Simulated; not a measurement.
Two isomers of C2H9BGe: A = `B[CH](C)[GeH3]`, B = `[BH2][GeH]([CH3])[CH3]`.

Gas-phase electronic energies from the program, PBE0-D4/def2-TZVP geometries. CCSD(T)/CBS is the MP2 limit (def2-TZVPP, def2-QZVPP) plus CCSD(T) − MP2 in def2-TZVPP, frozen cores. Functionals use def2-TZVPP. B3LYP here is the variant with VWN-RPA as its local correlation; programs differ in this. For Ge outer-core shells are correlated without core-valence functions, which leaves a few kJ/mol of doubt a bond. Scalar relativity is left out up to krypton.

A:

```xyz
13

B    -1.0288    0.7212   -0.9137
C    -0.3673    0.3490    0.4031
C    -0.6952   -0.9622    1.0982
Ge    1.4497    0.2590   -0.4904
H    -0.9599    1.8442   -1.3314
H    -1.5379   -0.1234   -1.5972
H    -0.2172    1.1769    1.1011
H    -0.7832   -1.7799    0.3786
H    -1.6561   -0.8830    1.6145
H     0.0526   -1.2492    1.8419
H     2.2156    1.5641   -0.2390
H     1.3556    0.0224   -2.0098
H     2.1721   -0.9390    0.1441
```

B:

```xyz
13

B     0.928    0.294   -1.885
Ge    0.044   -0.422   -0.168
C     1.078   -0.058    1.459
C    -1.803    0.192    0.078
H     0.278    0.562   -2.853
H     2.116    0.415   -1.969
H     0.006   -1.964   -0.367
H     0.617   -0.544    2.320
H     1.119    1.016    1.651
H     2.099   -0.429    1.355
H    -2.403   -0.037   -0.804
H    -1.826    1.271    0.240
H    -2.254   -0.296    0.943
```

(1) Which is lower in electronic energy at CCSD(T)/CBS, and by how much? (An estimate is asked.)

(2) Give E(B) − E(A) in kcal/mol with B3LYP, B3LYP-D4, MP2/def2-TZVPP, PBE-D4, HF/def2-TZVPP, r2SCAN-D4, CCSD/def2-TZVPP. (An estimate is asked.)

Largest T1 diagnostic: 0.011.

Results:

(1) Computed: B, by 0.3 kcal/mol. So small a gap doesn't settle the order.

(2) Computed: B3LYP -0.7, B3LYP-D4 0.2, MP2/def2-TZVPP 0.0, PBE-D4 1.5, HF/def2-TZVPP -3.0, r2SCAN-D4 0.9, CCSD/def2-TZVPP -1.4. The order is the other way round with B3LYP-D4, PBE-D4, r2SCAN-D4.

The D4 term adds +1.0 kcal/mol with B3LYP and +0.4 kcal/mol with PBE0; it sums over pairs of atoms, weighted by their polarisabilities, and B3LYP, whose exchange is more repulsive, gets the larger term. In def2-TZVPP, CCSD(T) changes the Hartree–Fock value by +2.3 kcal/mol (the triples alone add +0.7 kcal/mol) and MP2 changes it by +3.0 kcal/mol.

Wall-clock times of runs on species here (13 atoms): PBE-D4/def2-TZVPP single point (2 runs), 2.3 to 3.1 s each; PBE0-D4/def2-TZVPP single point (2 runs), 2.9 to 3.6 s each; B3LYP-D4/def2-TZVPP single point (2 runs), 4.6 to 6 s each; MP2/def2-QZVPP single point (2 runs), 25 to 34 s each; PBE0-D4/def2-TZVP relaxation (2 runs), 19 to 43 s each; CCSD(T)/def2-TZVPP single point (2 runs), 3.1 to 4.3 min each. They ran on 4 threads of Arm Neoverse V1 or Arm Neoverse V2. The hosts were shared with other jobs. The program was a development build.
